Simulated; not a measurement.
At38+, configuration [Kr] 4d10 4f1. Method: scalar-relativistic Kohn-Sham, LDA (Slater exchange, Perdew-Wang correlation), spin-polarised, spherical densities, finite nucleus; open shells are filled with parallel spins first (spin-orbit coupling, left out, can overturn this in heavy ions); Fermi nuclear charge, rms radius 5.5391 fm; computed with a radial shooting solver on a logarithmic mesh with Libxc functionals.

Unscreened Slater integrals over Kohn-Sham orbitals (eV). They are taken over the spin-up orbitals. Empty in this configuration: 5s.

\begin{tabular}{lr}
integral & value \\ \hline
F0(4f,4f) & 72.665 \\
F2(4f,4f) & 38.887 \\
F4(4f,4f) & 25.483 \\
F6(4f,4f) & 18.680 \\
F0(4f,4d) & 69.292 \\
F2(4f,4d) & 34.601 \\
F4(4f,4d) & 22.493 \\
G1(4f,4d) & 35.493 \\
G3(4f,4d) & 24.524 \\
G5(4f,4d) & 18.033 \\
F0(4f,4p) & 69.480 \\
F2(4f,4p) & 35.151 \\
G2(4f,4p) & 27.916 \\
G4(4f,4p) & 20.501 \\
F0(4f,4s) & 71.328 \\
G3(4f,4s) & 25.241 \\
F0(4f,5s) & 47.763 \\
G3(4f,5s) & 5.0123 \\
F0(4d,4d) & 67.506 \\
F2(4d,4d) & 34.414 \\
F4(4d,4d) & 23.406 \\
F0(4d,4p) & 67.597 \\
F2(4d,4p) & 34.657 \\
G1(4d,4p) & 43.226 \\
G3(4d,4p) & 27.634 \\
F0(4d,4s) & 69.126 \\
G2(4d,4s) & 34.517 \\
F0(4d,5s) & 47.158 \\
G2(4d,5s) & 5.4846 \\
F0(4p,4p) & 67.864 \\
F2(4p,4p) & 35.365 \\
F0(4p,4s) & 69.372 \\
G1(4p,4s) & 46.722 \\
F0(4p,5s) & 47.217 \\
G1(4p,5s) & 4.8379 \\
F0(4s,4s) & 71.049 \\
F0(4s,5s) & 47.679 \\
G0(4s,5s) & 3.5417 \\
F0(5s,5s) & 39.758 \\
\end{tabular}

Derived for the open shells (J is the average intra-shell exchange parameter used in DFT+U). 4f: F4/F2 = 0.655, F6/F2 = 0.480, J = (286 F2 + 195 F4 + 250 F6)/6435 = 3.226 eV.

Run time: the run behind this took 0.22 s of wall time on one thread (processor not recorded).
